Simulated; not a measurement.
Consider the formal exchange of groups at the Si–C bond: `C#C[SiH2]C=O` + `[AlH2][Cl]` → `C#C[SiH2][AlH][Cl]` + `C=O`.

Calculated with an electronic-structure code (gas phase, PBE0-D4/def2-TZVP geometries, no zero-point term in ΔE). CCSD(T)/CBS is the MP2 limit (def2-TZVPP, def2-QZVPP) plus CCSD(T) − MP2 in def2-TZVPP, frozen cores. This one scheme is used for every species. One conformer a species, not always the lowest.

```tsv
species	CCSD(T)/CBS(def2) energy (Eh)
`C#C[SiH2]C=O`	-480.72477
`[AlH2][Cl]`	-703.04476
`C#C[SiH2][AlH][Cl]`	-1069.38528
`C=O`	-114.39408
```

Work out ΔE.

ΔE = (-1069.38528) + (-114.39408) − (-480.72477) − (-703.04476) = -0.00983 Eh = -25.8 kJ/mol.

What do rigid-rotor, harmonic-oscillator terms from PBE0-D4/def2-TZVP frequencies (298.15 K, 1 bar) make of the CCSD(T)/CBS value? (An estimate is asked.)

The program gave: ΔZPE = +7.2 kJ/mol, ΔH = -16.9 kJ/mol, ΔS = 5 J/(mol·K), ΔG = -18.3 kJ/mol. Modes under 50 cm⁻¹ make the entropy rough.

Largest T1 diagnostic among the species: 0.015.

Leaving LDA and LC-ωPBE aside and taking each functional with its dispersion term where it has one, the values, not all of them listed here, spread over 15.5 kJ/mol, from HSE06-D4 to ωB97M-V.

Wall-clock times of runs on species here (4 to 9 atoms): HSE06-D4/def2-TZVPP single point, 0.45 s on 2 threads; PBE0-D4/def2-TZVP vibrational analysis (4 runs), 2.9 s to 3.2 min each on 2 to 4 threads. The processor was Arm Neoverse V1 (where recorded). Some hosts were shared with other jobs. The program was a development build.
